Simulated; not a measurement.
An input meant for the cluster Li₈S₄ (charge 0, singlet).

```yaml
crystal:
  periodic: [false, false, false]
  atoms:
    - {symbol: Li, position_ang: [-0.784063, -1.253914, 0.512715]}
    - {symbol: Li, position_ang: [1.343591, 0.025173, -0.462522]}
    - {symbol: Li, position_ang: [1.006674, -0.588826, 1.005363]}
    - {symbol: Li, position_ang: [0.097445, -0.958236, -1.296561]}
    - {symbol: Li, position_ang: [0.437300, 1.682061, -0.370631]}
    - {symbol: Li, position_ang: [-1.489466, 0.502926, -0.822769]}
    - {symbol: Li, position_ang: [-0.487744, 0.817172, 1.284982]}
    - {symbol: Li, position_ang: [-0.132946, -0.001785, 0.054003]}
    - {symbol: S, position_ang: [0.615755, -1.500604, -0.080150]}
    - {symbol: S, position_ang: [-1.396806, -0.029175, 0.649089]}
    - {symbol: S, position_ang: [0.012180, 0.644694, -1.278259]}
    - {symbol: S, position_ang: [0.840147, 0.761987, 0.807940]}
basis:
  gaussian: {orbitals: STO-3G}
hamiltonian: {xc: {name: RPBE}}
scf: {lower_state_search: off}
output: {forces: true}
```

```sh
$ dft run in.yaml --threads 4 --pin off --events-out ev --progress --plain --max-ram 8704MiB
```

Shortened log:

```
Functional definition: RPBE
863 factors; integrals over basis functions are off by at most 1.9e-4 eV
mean field evaluation 1: about -44407.2983 eV, gradient 1.8e1 eV
mean field evaluation 2: about -44406.9280 eV, gradient 1.9e1 eV
mean field evaluation 4: about -44408.3073 eV, gradient 6.3e-1 eV
mean field evaluation 8: about -44408.1793 eV, gradient 2.2e-1 eV
mean field evaluation 16: about -44408.1794 eV, gradient 1.8e-5 eV
mean field -44408.17941992 eV, -1631.9704927370 hartree, gradient 1.3e-6 eV, S^2 0.000000; 0 other end points of the search recorded, 0 dependent functions left out
reference -44408.17945702 eV, -1631.9704941005 hartree; 44, 44 occupied and 32, 32 virtual orbitals, 863 factors
Total energy: -44408.17945702 eV, -1631.9704941005 hartree
Atom 0 at    -0.784063    -1.253914     0.512715 Å, force    -4.770220   -27.234296     5.409916 eV/Å
Atom 1 at     1.343591     0.025173    -0.462522 Å, force    18.490790    -2.369002   -12.290726 eV/Å
Atom 2 at     1.006674    -0.588826     1.005363 Å, force    11.513065   -17.678057    23.316821 eV/Å
Atom 3 at     0.097445    -0.958236    -1.296561 Å, force    -7.861498    -5.209637   -24.287435 eV/Å
Atom 4 at     0.437300     1.682061    -0.370631 Å, force     3.144089    26.522490     2.016480 eV/Å
Atom 5 at    -1.489466     0.502926    -0.822769 Å, force   -15.461024     4.607496    -9.783706 eV/Å
Atom 6 at    -0.487744     0.817172     1.284982 Å, force    -7.086254    17.421565    23.707924 eV/Å
Atom 7 at    -0.132946    -0.001785     0.054003 Å, force     5.465442    -7.777663    -7.639541 eV/Å
Atom 8 at     0.615755    -1.500604    -0.080150 Å, force    16.586780   -36.616921     1.218752 eV/Å
Atom 9 at    -1.396806    -0.029175     0.649089 Å, force   -53.274246     3.554612    15.318146 eV/Å
Atom 10 at     0.012180     0.644694    -1.278259 Å, force    -0.724227     7.545570   -43.049052 eV/Å
Atom 11 at     0.840147     0.761987     0.807940 Å, force    33.977302    37.233843    26.062420 eV/Å
Dipole moment:    -0.025992     0.213751    -0.219485 e Å
Checks for a lower state left out: stability, starts, cluster_reference, orbital_swaps, neighbouring_geometries, increment
```

In this input the geometry is squeezed to about two thirds of its size. Self-consistency was reached. The result belongs to that input, not to the species as meant.

Cost: the run behind this (12 atoms in its input) needed 3.5 s of wall time on 4 threads of Intel Xeon Platinum 8259CL. The host was shared with other jobs. The program was a development build.
